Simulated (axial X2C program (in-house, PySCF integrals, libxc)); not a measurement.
# Spin–orbit effects down a group: molecules with Li (ions), MP2

Calculated with an in-house relativistic program for diatomic molecules, spin-free (one-electron X2C) or two-component (2c: spin–orbit coupling with atomic mean-field Coulomb and Gaunt terms, which also bring small scalar terms), in Dyall basis sets with cores contracted in-house; open shells are unrestricted.

Basis sets: Cs dyall-cv3z, Fr dyall-cv3z, H dyall-v3z, K dyall-cv3z, Li dyall-cv3z, Na dyall-cv3z, Rb dyall-cv3z. Frozen shells (counts by l): LiH⁺ Li 1s, H none, 1 electrons correlated; LiNa⁺ Na 1s, Li 1s, 9 electrons correlated; LiK⁺ K 2s1p, Li 1s, 9 electrons correlated; LiRb⁺ Rb 3s2p1d, Li 1s, 9 electrons correlated; LiCs⁺ Cs 4s3p2d, Li 1s, 9 electrons correlated; LiFr⁺ Fr 5s4p3d1f, Li 1s, 9 electrons correlated. Where the outer core of a metal is frozen, bonds come out longer and ionisation energies lower. Frozen cores can differ along the series, which adds to the trend.

```
molecule   spin-free state  Re (Å)  ωe (cm⁻¹)  De (eV)  2c state  Re 2c (Å)  ωe 2c (cm⁻¹)  De 2c (eV)
    LiH⁺  M_S = 1/2, Λ = 0   2.219      422.4     0.13   Ω = 1/2      2.219         422.4        0.13
   LiNa⁺  M_S = 1/2, Λ = 0   3.391      190.0     1.00   Ω = 1/2      3.391         190.0        1.00
    LiK⁺  M_S = 1/2, Λ = 0   3.885      152.5     0.59   Ω = 1/2      3.885         152.5        0.59
   LiRb⁺  M_S = 1/2, Λ = 0   4.070      137.0     0.50   Ω = 1/2      4.069         137.0        0.50
   LiCs⁺  M_S = 1/2, Λ = 0   4.321      123.2     0.40   Ω = 1/2      4.320         123.3        0.40
   LiFr⁺  M_S = 1/2, Λ = 0   4.352      121.6     0.40   Ω = 1/2      4.337         122.4        0.40
```

Fragments in 2c: Li+ + H, Na+ + Li, K+ + Li, Rb+ + Li, Cs+ + Li, Fr+ + Li. Each entry is the lowest single determinant of a limited PBE0 search at one distance. De goes to single-determinant-based atoms at the same level (for ions the charge split of lowest energy) and is withheld (n/a) where an atom does not fit its ground term or J level. Main or longest-lived isotopes.

Timing: 12 timed runs behind this (inputs of 2 atoms) took 0.15 to 10 s of wall time each (median 2.1 s), on one thread of AMD EPYC 9R45 (Zen 5) or Arm Neoverse V1 (where recorded). Some hosts were shared with other jobs, which can slow a run.
